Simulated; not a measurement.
Reactions of `C[N](C)[W]([CH3])(=[S])=[S]`.

Calculated with an electronic-structure code (gas phase, PBE0-D4/def2-TZVP geometries, no zero-point term in ΔE). CBS: MP2 limit from def2 TZ/QZ plus the TZ coupled-cluster correction, frozen cores. This one scheme is used for every species. DFT in def2-TZVPP. Elements past krypton have def2 core potentials. For W outer-core shells are correlated without core-valence functions, which leaves a few kJ/mol of doubt a bond. Each species was taken in one conformer, which may not be the lowest.

| reaction | LDA (SPW92) (kJ/mol) | CCSD/CBS(def2) (kJ/mol) | ωB97X-V (kJ/mol) | ωB97M-V (kJ/mol) |
| --- | --- | --- | --- | --- |
| `C[N](C)[W]([CH3])(=[S])=[S]` + H₂O → `[CH3][W]([OH])(=[S])=[S]` + dimethylamine | 3 | 9 | -5 | -2 |
| `C[N](C)[W]([CH3])(=[S])=[S]` + NH₃ → `[CH3][W]([NH2])(=[S])=[S]` + dimethylamine | 21 | 22 | 17 | 17 |
| `C[N](C)[W]([CH3])(=[S])=[S]` + H₂O → `C[N](C)[W]([OH])(=[S])=[S]` + CH₄ | -107 | -91 | -106 | -101 |
| `C[N](C)[W]([CH3])(=[S])=[S]` + HCl → `[CH3][W](=[S])(=[S])[Cl]` + dimethylamine | -15 | -17 | -19 | -21 |
| `C[N](C)[W]([CH3])(=[S])=[S]` + H–F → `[CH3][W]([F])(=[S])=[S]` + dimethylamine | -13 | -7 | -26 | -23 |

**Question.** Give the CCSD(T)/CBS values in the same order. (Best estimate.)

**Answer.** The program gave: 16, 29, -92, -14, 1 kJ/mol.

Largest T1 diagnostic: 0.022, for `[CH3][W]([F])(=[S])=[S]`.

Wall times of runs on species here: PBE0-D4/def2-TZVP vibrational analysis (12 runs), 0.8 s to 3.3 min each. They ran on 2 to 4 threads of various AMD EPYC and Arm Neoverse processors (where recorded), plus one NVIDIA H100 GPU for 2 of the runs. Some shared hosts and GPUs; development build.
